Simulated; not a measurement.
Excited configurations of Cm III: one electron is placed in a higher orbital outside [Rn] 5f7. The ground configuration is [Rn] 5f8. All-electron calculation, Dirac Kohn-Sham, PBE, spin-unpolarised, spherical densities, finite nucleus; open shells are shared between the two j in proportion to 2j + 1; Fermi nuclear charge, rms radius 5.8153 fm. Program: a radial shooting solver on a logarithmic mesh with Libxc functionals. Excitation = E - E(ground); binding = E(ion) - E, where the ion is the core of charge +3; n* = 3/sqrt(2 binding) in atomic units, and the quantum defect is n - n*. Eigenvalue and <r> are those of j = l + 1/2.

outer orbital  excitation (eV)  binding (eV)     n*  quantum defect  eigenvalue (eV)  <r> (bohr)
6d                       4.696        18.718  2.558           3.442          -14.190       2.665
6f                      15.598         7.816  3.958           2.042           -6.189       5.896
7s                       3.499        19.915  2.480           4.520          -16.641       3.281
7p                       8.917        14.497  2.906           4.094          -11.488       4.312
7d                      14.279         9.135  3.661           3.339           -7.550       6.057

Estimate the row for 7f.

Answer. excitation (eV) 18.203; binding (eV) 5.211; n* 4.848; quantum defect 2.152; eigenvalue (eV) -4.310; <r> (bohr) 10.08. The Delta-SCF ionisation energy is 23.414 eV (NIST Atomic Spectra Database: 20.1 eV, semi-empirical). Self-interaction in the functional shifts the binding energies and quantum defects, so they are the method's values and not measured ones. Spin polarisation and multiplet splitting are left out, so open shells lie too high by an amount that depends on their filling. Sharing an open shell by 2j + 1 raises it above the true ground level by a part of the spin-orbit splitting, which enters the differences from NIST.

Beside tabulated values, note that spin-unpolarised runs miss the spin-polarisation part of the exchange energy of open shells.

Run times: 8 timed runs behind this took 0.26 to 0.32 s of wall time each (median 0.28 s), on one thread (processor not recorded).
